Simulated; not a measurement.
The numbers below are computed, except where a source is named.
Md II, configuration [Rn] 5f13 7s1. Level of theory: Dirac Kohn-Sham, LDA (Slater exchange, Perdew-Wang correlation), spin-unpolarised, spherical densities, point nucleus; open shells are shared between the two j in proportion to 2j + 1; speed of light set to 274.072 atomic units (2 times the physical value, a model run) (a radial shooting solver on a logarithmic mesh with Libxc functionals).

Unscreened Slater integrals over Kohn-Sham orbitals (eV). Large and small components are both included.

integral,value
"F0(7s1/2,7s1/2)",6.2028
"F0(7s1/2,5f7/2)",7.9769
"G3(7s1/2,5f7/2)",0.30027
"F0(7s1/2,5f5/2)",7.9809
"G3(7s1/2,5f5/2)",0.29629
"F0(7s1/2,6p3/2)",7.6619
"G1(7s1/2,6p3/2)",0.59099
"F0(5f7/2,5f7/2)",24.401
"F2(5f7/2,5f7/2)",12.060
"F4(5f7/2,5f7/2)",7.8750
"F6(5f7/2,5f7/2)",5.7856
"F0(5f7/2,5f5/2)",24.498
"F2(5f7/2,5f5/2)",12.113
"F4(5f7/2,5f5/2)",7.9117
"G2(5f7/2,5f5/2)",12.108
"G4(5f7/2,5f5/2)",7.9090
"G6(5f7/2,5f5/2)",5.8114
"F0(5f7/2,6p3/2)",17.028
"F2(5f7/2,6p3/2)",6.6883
"G2(5f7/2,6p3/2)",3.6960
"G4(5f7/2,6p3/2)",2.7958
"F0(5f5/2,5f5/2)",24.597
"F2(5f5/2,5f5/2)",12.167
"F4(5f5/2,5f5/2)",7.9494
"F0(5f5/2,6p3/2)",17.059
"F2(5f5/2,6p3/2)",6.6618
"G2(5f5/2,6p3/2)",3.6380
"G4(5f5/2,6p3/2)",2.7589
"F0(6p3/2,6p3/2)",14.462
"F2(6p3/2,6p3/2)",7.8719

Time and hardware: the run behind this took 0.23 s of wall time on one thread (processor not recorded).
